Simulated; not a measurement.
Consider the ligand exchange at the Si–Se bond: `CC[Se][SiH2]C` + `OB(O)[TeH]` → `C[SiH2][Te]B(O)O` + `CC[SeH]`.

Gas-phase electronic energies from the program, PBE0-D4/def2-TZVP geometries. CBS: MP2 limit from def2 TZ/QZ plus the TZ coupled-cluster correction, frozen cores. DFT in def2-TZVPP. B3LYP here is the variant with VWN-RPA as its local correlation; programs differ in this. def2 core potentials past Kr. For Se, Te outer-core shells are correlated without core-valence functions, which leaves a few kJ/mol of doubt a bond. Scalar relativity is left out up to krypton. Each species was taken in one conformer, which may not be the lowest.

```tsv
level	ΔE (eV)
PBE-D4	-0.06
r2SCAN-D4	-0.05
B3LYP-D4	-0.06
B2PLYP	-0.08
r2SCAN	-0.05
HF/def2-TZVPP	-0.09
HF/def2-QZVPP	-0.09
SCS-MP2/def2-QZVPP	-0.10
```

(1) What does CCSD(T)/CBS give? (An estimate is asked.)

Largest T1 diagnostic among the species: 0.012.

## Answers

(1) The program gave: -0.08 eV. The listed levels differ from it by 0.02, 0.03, 0.02, 0.00, 0.03, -0.01, -0.01, -0.02 eV.

CCSD(T)/CBS has its own doubt, a few kJ/mol and more with outer-core shells, so smaller differences from it don't rank the levels.

Wall-clock times of runs on species here (7 to 15 atoms): PBE-D4/def2-TZVPP single point (4 runs), 2.2 to 6 s each on 2 threads, plus one NVIDIA H100 GPU for 2 of the runs; PBE0-D4/def2-TZVP vibrational analysis (2 runs), 92 s to 2.3 min each on 2 threads. The processor was AMD EPYC 7R13 (where recorded). Some hosts and some GPUs were shared, and the program was a development build.
